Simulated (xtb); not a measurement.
xtb input (GFN1-xTB):

```bash
xtb mol.xyz --gfn 1 --sp --chrg 0 --uhf 1
```
mol.xyz:
```
10

Si     2.21935161    -0.08169584     0.35097580
C      0.38567402    -0.19640171     0.12263579
N     -0.34680539    -1.19553890     0.56317921
C     -1.67297442    -0.99543603     0.33391325
C     -1.99630104     0.18156909    -0.28302521
S     -0.57615684     1.08066407    -0.60083909
H      2.84988508    -1.41587454     0.23893983
H      2.78533753     0.90577067    -0.59987152
H     -2.38574481    -1.74825280     0.63827620
H     -2.97264443     0.54185728    -0.56097790
```

End of the output:

```
         :::::::::::::::::::::::::::::::::::::::::::::::::::::
         ::                     SUMMARY                     ::
         :::::::::::::::::::::::::::::::::::::::::::::::::::::
         :: total energy             -17.135996336507 Eh    ::
         :: gradient norm              0.025626650142 Eh/a0 ::
         :: HOMO-LUMO gap              1.419801414614 eV    ::
         ::.................................................::
         :: SCC energy               -17.311305284344 Eh    ::
         :: -> electrostatic           0.017893049789 Eh    ::
         :: repulsion energy           0.180051533776 Eh    ::
         :: dispersion energy         -0.004742585940 Eh    ::
         :: halogen bond corr.         0.000000000000 Eh    ::
         :: add. restraining           0.000000000000 Eh    ::
         :: total charge              -0.000000000000 e     ::
         :::::::::::::::::::::::::::::::::::::::::::::::::::::

           -------------------------------------------------
          |                Property Printout                |
           -------------------------------------------------

    * Orbital Energies and Occupations

         #    Occupation            Energy/Eh            Energy/eV
      -------------------------------------------------------------
         1        2.0000           -0.8995348             -24.4776
       ...           ...                  ...                  ...
         4        2.0000           -0.6339625             -17.2510
         5        2.0000           -0.6055672             -16.4783
         6        2.0000           -0.5838745             -15.8880
         7        2.0000           -0.5558977             -15.1267
         8        2.0000           -0.5228585             -14.2277
         9        2.0000           -0.5181393             -14.0993
        10        2.0000           -0.4938074             -13.4372
        11        2.0000           -0.4793616             -13.0441
        12        2.0000           -0.4638728             -12.6226
        13        2.0000           -0.4440375             -12.0829
        14        2.0000           -0.4265036             -11.6058
        15        2.0000           -0.4213320             -11.4650
Note: The following floating-point exceptions are signalling: IEEE_DENORMAL
normal termination of xtb
        16        1.0000           -0.3309347              -9.0052 (HOMO)
        17                         -0.2787579              -7.5854 (LUMO)
        18                         -0.2197095              -5.9786
        19                         -0.2066965              -5.6245
        20                         -0.1893910              -5.1536
        21                         -0.1801532              -4.9022
        22                         -0.1653468              -4.4993
        23                         -0.1342492              -3.6531
        24                         -0.1000625              -2.7228
        25                         -0.0866575              -2.3581
        26                         -0.0781490              -2.1265
        27                         -0.0713917              -1.9427
       ...                                ...                  ...
        42                          1.2548727              34.1468
      -------------------------------------------------------------
                  HL-Gap            0.0521767 Eh            1.4198 eV
             Fermi-level           -0.3404898 Eh           -9.2652 eV

  Mulliken/CM5 charges         n(s)   n(p)   n(d)
     1Si    0.18157 -0.01629   1.422  1.969  0.428
     2C     0.11803  0.24652   1.085  2.797  0.000
     3N    -0.33493 -0.51524   1.546  3.789  0.000
     4C     0.09898  0.12021   1.026  2.875  0.000
     5C    -0.00871 -0.03992   1.059  2.950  0.000
     6S    -0.03079 -0.05638   1.917  4.095  0.020
     7H    -0.04031  0.04183   1.040  0.000  0.000
     8H    -0.05495  0.02633   1.055  0.000  0.000
     9H     0.02873  0.09340   0.971  0.000  0.000
    10H     0.04237  0.09955   0.958  0.000  0.000

Wiberg/Mayer (AO) data.
largest (>0.10) Wiberg bond orders for each atom

 ---------------------------------------------------------------------------
     #   Z sym  total        # sym  WBO       # sym  WBO       # sym  WBO
 ---------------------------------------------------------------------------
     1  14 Si   3.425 --     2 C    1.180     8 H    0.930     7 H    0.926
                             3 N    0.164     6 S    0.123
     2   6 C    3.895 --     3 N    1.463     1 Si   1.180     6 S    1.058
     3   7 N    3.084 --     2 C    1.463     4 C    1.279     1 Si   0.164
                             6 S    0.118
     4   6 C    3.971 --     5 C    1.604     3 N    1.279     9 H    0.970
     5   6 C    3.952 --     4 C    1.604     6 S    1.174    10 H    0.975
     6  16 S    2.563 --     5 C    1.174     2 C    1.058     1 Si   0.123
                             3 N    0.118
     7   1 H    1.004 --     1 Si   0.926
     8   1 H    1.003 --     1 Si   0.930
     9   1 H    1.011 --     4 C    0.970
    10   1 H    0.999 --     5 C    0.975
 ---------------------------------------------------------------------------

Topologies differ in total number of bonds
Writing topology from bond orders to xtbtopo.mol

 dipole moment from electron density (au)
     X       Y       Z
  -0.1051   0.6213  -0.1537  total (Debye):    1.649

           -------------------------------------------------
          | TOTAL ENERGY              -17.135996336507 Eh   |
          | GRADIENT NORM               0.025626650142 Eh/α |
          | HOMO-LUMO GAP               1.419801414614 eV   |
           -------------------------------------------------

------------------------------------------------------------------------
------------------------------------------------------------------------
 total:
 SCF:
```
